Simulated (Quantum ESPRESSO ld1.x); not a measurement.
Q: Spin polarisation of the 5f7 shell in neutral curium. Start: [Rn] 5f(up 3.5, down 3.5) 6d(up 0.5, down 0.5) 7s2; electrons of 5f are moved from spin down to spin up, other shells keep equal spins. All-electron calculation, scalar-relativistic Kohn-Sham, LDA (Slater exchange, Perdew-Wang correlation), spin-polarised, spherical densities, point nucleus. Program: ld1.x of Quantum ESPRESSO 7.5. Estimate the energy gained and the exchange splitting at a moment of 7 Bohr magnetons.

A: At moment 7 the spin-polarisation energy is -6.503 eV and the 5f exchange splitting 3.719 eV, that is 0.531 eV per Bohr magneton; E = -I m^2/4 would give I = 0.531 eV.

Cost: of two timed runs behind this, the shorter took 1.9 s of wall time and the longer 2.5 s, on one thread (processor not recorded).
